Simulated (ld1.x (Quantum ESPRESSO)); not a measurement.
## Pseudopotential generation for protactinium (Pa): PAW, PBE, scalar-relativistic.

ld1.x (Quantum ESPRESSO) 7.5 input, shortened:

```
&input
   title='Pa', zed=91., rel=1, dft='PBE', iswitch=3,
   config='[Rn] 5f2 6d1 7s2 7p0'
 /
 &inputp
   pseudotype=3, lpaw=.true., tm=.true., lloc=-1, rcloc=2.45,
   nlcc=.false.,
   which_augfun='PSQ', rmatch_augfun_nc=.true.
 /
8
6S  1  0   2.00   0.00  2.40  2.65  0.0
7S  2  0   2.00   0.00  2.40  2.65  0.0
6P  2  1   6.00   0.00  2.65  2.95  0.0
7P  3  1   0.00   0.00  2.65  2.95  0.0
5D  3  2  10.00   0.00  1.55  1.75  0.0
6D  4  2   1.00   0.00  1.55  1.75  0.0
5F  4  3   2.00   0.00  1.60  2.00  0.0
5F  4  3   0.00   0.15  1.60  2.00  0.0
 &test
   configts(1)='5d10 5f2 6s2 6p6 6d1 7s2 7p0'
 /
```

All-electron outer shells of the reference configuration (PBE, scalar-relativistic, ld1.x):

| shell | level (eV) | outermost node (bohr) | outermost maximum (bohr) |
| --- | --- | --- | --- |
| 5s | -294.65 | 0.38 | 0.65 |
| 5p | -196.92 | 0.41 | 0.71 |
| 5d | -93.11 | 0.43 | 0.82 |
| 6s | -45.67 | 0.80 | 1.39 |
| 6p | -22.40 | 0.91 | 1.65 |
| 7s | -4.16 | 1.79 | 3.54 |
| 6d | -2.37 | 1.10 | 2.46 |
| 5f | -2.35 | 0.45 | 1.11 |
| 7p | -1.16 | 2.27 | 5.02 |

**Question.** Does the generator finish with these settings?

**Answer.** No. ld1.x (Quantum ESPRESSO) 7.5 stopped with "run_pseudo: Errors in PS-KS equation": the pseudo-atom solver did not find the valence states with the expected number of nodes, which is the usual sign of a ghost state. Before that it printed "Warning: n=4, l=2 expected 1 nodes, found 0".

Run time: the run behind this lasted 1.1 s of wall time on one thread (processor not recorded).
